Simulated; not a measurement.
Polarisabilities and homonuclear dispersion coefficients (atomic units). Method: non-relativistic Kohn-Sham, LB94 model potential, spin-unpolarised, spherical densities, point nucleus; computed with a radial shooting solver on a logarithmic mesh with Libxc functionals. Response by self-consistent Sternheimer equations with the Hartree and adiabatic LDA kernel. For heavy and open-shell atoms this level of theory can miss by tens of per cent. "Uncoupled" leaves out the induced potential. Quadrupole and octupole values are given only where no p, d or f shell is open. The Sternheimer factor gamma scales a distant field gradient at the nucleus by 1 - gamma.

| species | configuration | alpha1 (bohr^3) | alpha1, uncoupled | alpha2 (bohr^5) | alpha3 (bohr^7) | C6 | C8 | Sternheimer gamma | recommended alpha1 |
|---|---|---|---|---|---|---|---|---|---|
| Cm | [Rn] 5f7 6d1 7s2 | 160.1 | 318.3 | - | - | 2591 | - | - | 144 +/- 25 |
| At2+ | [Hg] 6p3 | 17.40 | 30.68 | - | - | 143.6 | - | - | - |
| Ru | [Kr] 4d7 5s1 | 48.24 | 82.59 | - | - | 407.4 | - | - | 72 +/- 10 |
| Ni | [Ar] 3d8 4s2 | 36.47 | 65.39 | - | - | 259.2 | - | - | 49 +/- 3 |
| H | 1s1 | 6.112 | 6.186 | 26.75 | 276.6 | 10.06 | 248.6 | 0.382 | 4.50711 +/- 3e-05 |
| Cd | [Kr] 4d10 5s2 | 39.77 | 76.75 | 317.3 | 4592 | 329.2 | 14750 | -20.6 | 46 +/- 2 |
| Ca | [Ar] 4s2 | 123.1 | 223.2 | - | - | 1507 | - | - | 160.8 +/- 4 |
| Rh3+ | [Kr] 4d6 | 4.569 | 6.755 | - | - | 20.99 | - | - | - |

Recommended values: Schwerdtfeger and Nagle, table of static dipole polarisabilities (2023 update), measured or computed.

Beside tabulated values, note that relativity, absent from the non-relativistic runs, is large for the heavy elements, and spin-unpolarised runs miss the spin-polarisation part of the exchange energy of open shells.

Timing: 8 timed runs behind this took 0.12 to 8.6 s of wall time each (median 1.1 s), on one thread (processor not recorded).
